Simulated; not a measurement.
Input (wB97M-V/def2-TZVPD):

Input:
```yaml
crystal:
  periodic: [false, false, false]
  atoms:
    - {symbol: Ag, position_ang: [-0.00000000, -0.00000000, -0.67107165]}
    - {symbol: Cl, position_ang: [0.00000000, 0.00000000, 1.85531575]}
basis:
  gaussian:
    orbitals: def2-TZVPD
hamiltonian:
  xc: {name: wB97M-V}
magnetization: {spin_polarized: true, initial_magnetization: 2}
output: {forces: true}
```

End of the output:

```
integrals: 0.04 GiB planned
633 factors; their error is unknown
integrals: 0.07 GiB planned
135 factors; integrals over basis functions are off by at most 6.8e-5 eV
mean field: 0.50 GiB planned
mean field evaluation 1: about -16515.5814 eV, gradient 2.4e1 eV
mean field evaluation 2: about -16512.3177 eV, gradient 4.4e1 eV
mean field evaluation 4: about -16517.8893 eV, gradient 7.7e-1 eV
mean field evaluation 8: about -16517.9081 eV, gradient 1.1e-1 eV
mean field evaluation 16: about -16517.9394 eV, gradient 1.8e-3 eV
mean field evaluation 32: about -16517.9948 eV, gradient 5.5e-2 eV
mean field -16517.99540351 eV, -607.0251347797 hartree, gradient 2.3e-6 eV, S^2 2.006287; 2 other end points of the search recorded, 0 dependent functions left out
the calculation of the forces begins
reference -16517.99545552 eV, -607.0251366908 hartree; 19, 17 occupied and 67, 69 virtual orbitals, 633 factors
Total energy: -16517.99545552 eV, -607.0251366908 hartree
Atom 0 at    -0.000000    -0.000000    -0.671072 Å, force     0.000000    -0.000000     0.339664 eV/Å
Atom 1 at     0.000000     0.000000     1.855316 Å, force    -0.000000     0.000000    -0.339664 eV/Å
Dipole moment:    -0.000000    -0.000000    -0.113111 e Å
```

The spin was fixed to a triplet, an excited state of AgCl; the ground state is a closed-shell singlet, which was not computed here. This is a single point at a B3LYP-D3(BJ)/def2-TZVP geometry.
